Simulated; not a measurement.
Correlation energies from several functionals, in hartree. Species: Ne6+ [He] 2s2; Ac+ [Rn] 7s2; Mc [Rn] 5f14 6d10 7s2 7p3; O7+ 1s1; Ne [Ne]. Calculated with a radial shooting solver on a logarithmic mesh with Libxc functionals: non-relativistic Kohn-Sham, PBE, spin-polarised, spherical densities, point nucleus. Every spin shell is full or empty, so the densities are truly spherical. Functionals are evaluated on that one density, not self-consistently.

| functional | Ne6+ | Ac+ | Mc | O7+ | Ne |
|---|---|---|---|---|---|
| PW92 | -0.33362 | -9.2524 | -12.518 | -0.046780 | -0.74030 |
| Chachiyo | -0.32780 | -9.1552 | -12.395 | -0.046343 | -0.72476 |
| PBEsol | -0.12896 | -6.1120 | -8.4608 | -0.0087235 | -0.40839 |
| LYP | -0.12910 | -4.7853 | -6.3906 | 0 | -0.38302 |
| P86 | -0.13553 | -6.1499 | -8.5161 | -0.00070845 | -0.38520 |
| AM05 | -0.29281 | -8.7299 | -11.885 | -0.040815 | -0.66533 |
| OP (B88) | -0.14205 | -4.6903 | -6.3060 | 0 | -0.37738 |
| SCAN | -0.10698 | -5.5102 | -7.6690 | 0 | -0.34404 |

Run times: 5 timed runs behind this took 0.09 to 0.55 s of wall time each (median 0.16 s), on one thread (processor not recorded).
